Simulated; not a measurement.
The numbers below are computed, except where a source is named.
All-electron atom: I2.25+ in [Kr] 4d10 5s2 5p(up 2, down 0.75) (fractional occupations, a model configuration).

Level of theory: scalar-relativistic Kohn-Sham, PBE, spin-polarised, spherical densities, point nucleus (a radial shooting solver on a logarithmic mesh with Libxc functionals).

Energy parts (hartree):
part                        energy
total                  -7115.03551
kinetic                 7468.64792
electron-nucleus      -17173.31454
Hartree                 2769.93861
exchange-correlation    -180.30750

Orbitals (lengths in bohr, moments of r in powers of bohr; <r^-3> diverges for s and p1/2):
| orbital | occ. | eigenvalue (hartree) | <r^-3> |
|---|---|---|---|
| 1s up | 1 | -1213.050 | - |
| 1s down | 1 | -1213.048 | - |
| 2s up | 1 | -188.1489 | - |
| 2s down | 1 | -188.1481 | - |
| 2p up | 3 | -168.9552 | 5773 |
| 2p down | 3 | -168.9537 | 5772 |
| 3s up | 1 | -38.66146 | - |
| 3s down | 1 | -38.65990 | - |
| 3p up | 3 | -32.44225 | 1103 |
| 3p down | 3 | -32.44047 | 1103 |
| 3d up | 5 | -23.13062 | 152.0 |
| 3d down | 5 | -23.12893 | 152.0 |
| 4s up | 1 | -7.49305 | - |
| 4s down | 1 | -7.48926 | - |
| 4p up | 3 | -5.54369 | 215.4 |
| 4p down | 3 | -5.53972 | 215.4 |
| 4d up | 5 | -2.70108 | 22.39 |
| 4d down | 5 | -2.69460 | 22.46 |
| 5s up | 1 | -1.43473 | - |
| 5s down | 1 | -1.39562 | - |
| 5p up | 2 | -1.00621 | 26.15 |
| 5p down | 0.75 | -0.96516 | 26.20 |

The highest occupied level is 5p down at -26.263 eV. Summed over all electrons, <r^2> = 39.90 bohr^2, which gives a Langevin (diamagnetic) susceptibility term of -31.6 x 10^-6 cm^3/mol. Spin moment in Bohr magnetons: 1.25.

Time and hardware: the run behind this took 0.25 s on one thread (processor not recorded).
